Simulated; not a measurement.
Relaxation of CH$_{7}$BO$_{4}$ (13 atoms, charge 0, multiplicity 1), to a largest force component of 0.03 eV/Å in at most 50 steps.

Method: RKS r2SCAN-D4/def2-SVP.

```xyz
13
Properties=species:S:1:pos:R:3
B -1.470 -0.158 0.174
O -1.572 1.126 -0.468
O -1.137 -1.236 -0.591
O -1.788 -0.290 1.488
H 0.609 1.245 0.132
O 1.174 0.642 0.637
C 1.991 -0.061 -0.276
H -1.440 1.006 -1.418
H -1.101 -2.041 -0.061
H -1.957 0.559 1.913
H 2.739 -0.618 0.310
H 1.413 -0.787 -0.881
H 2.539 0.615 -0.959
```

**Question.** Where does it end, and by what steps?

**Answer.** The run converged. After 8 steps the energy has fallen by 0.086 eV; H9 moved furthest, 0.35 Å.

```
step  energy less start (eV)  largest force component (eV/Å)  accepted
   0                  0.0000                           1.640       yes
   1                 -0.0480                           0.971       yes
   2                 -0.0710                           0.285       yes
   3                 -0.0779                           0.154       yes
   4                 -0.0820                           0.096       yes
   5                 -0.0801                           0.352        no
   6                 -0.0846                           0.034       yes
   7                 -0.0859                           0.049       yes
   8                 -0.0863                           0.027       yes
```

```xyz
13
Properties=species:S:1:pos:R:3
B -1.469 -0.215 0.140
O -1.279 1.001 -0.488
O -1.316 -1.360 -0.589
O -1.823 -0.268 1.452
H 0.522 1.180 0.327
O 1.271 0.721 0.739
C 1.963 0.051 -0.287
H -1.116 0.881 -1.433
H -1.438 -2.146 -0.041
H -1.841 0.604 1.863
H 2.773 -0.533 0.178
H 1.320 -0.658 -0.845
H 2.433 0.743 -1.015
```

Whether the end is a true minimum wasn't checked by a vibrational analysis.

Run time: 34 s on 4 threads of Arm Neoverse N1, with other jobs on the host, peak memory 0.19 GiB.
